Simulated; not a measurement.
Ar+, 17 electrons, occupied as [Ne] 3s2 3p5. Method: Dirac Kohn-Sham, RPBE, spin-unpolarised, spherical densities, finite nucleus; open shells are shared between the two j in proportion to 2j + 1; Fermi nuclear charge, rms radius 3.4274 fm; computed with a radial shooting solver on a logarithmic mesh with Libxc functionals.

Spin-orbit splittings of the eigenvalues, e(l+1/2) - e(l-1/2), with zeta = 2 splitting/(2l+1) and mean radii in bohr:

| shell | occ. | splitting (eV) | zeta (eV) | <r> j=l-1/2 | <r> j=l+1/2 |
|---|---|---|---|---|---|
| 2p | 6 | 2.236 | 1.490 | 0.3747 | 0.3771 |
| 3p | 5 | 0.1967 | 0.1311 | 1.548 | 1.556 |

Run time: the calculation behind this took 0.07 s of wall time on one thread (processor not recorded).
